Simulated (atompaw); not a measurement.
**osmium (Os): PAW (atompaw) pseudisation with PBE, scalar-relativistic reference atom.**

Os, PAW, made with atompaw 4.2.0.5 (PBE, scalar-relativistic). Core [Xe] 4f14, reference 5d6 6s1 6p0 (charge +1). Waves: 6s (bound): rc 3.00 bohr; 6s channel at -0.65 Ry: rc 2.00 bohr; 6p (bound, empty): rc 3.00 bohr; 6p channel at 3.65 Ry: rc 3.00 bohr; 5d (bound): rc 3.00 bohr; 5d channel at -0.2 Ry: rc 3.00 bohr. Local part: ultrasoft scheme with l = 3 at -0.5 Ry, radius 2.35 bohr. Core correction: smooth core density matched at 2.35 bohr. Augmentation charge: besselshape compensation charge, radius 2.80 bohr; PAW radius 3.00 bohr; waves and projectors: custom rrkj vanderbiltortho.

All-electron outer shells of the reference configuration (PBE, scalar-relativistic, ld1.x):

```tsv
shell	level (eV)	outermost node (bohr)	outermost maximum (bohr)
5p	-58.92	0.55	1.03
5d	-14.14	0.60	1.36
6s	-13.14	1.20	2.39
6p	-7.10	1.42	3.14
```

Q: Does this generation succeed?

A: No. atompaw 4.2.0.5 stopped with "atompaw: The overlap operator has at least one negative eigenvalue!": the overlap operator built from these waves and projectors is not positive definite.

The atompaw run behind this lasted 15 s of wall time on one thread (processor not recorded).
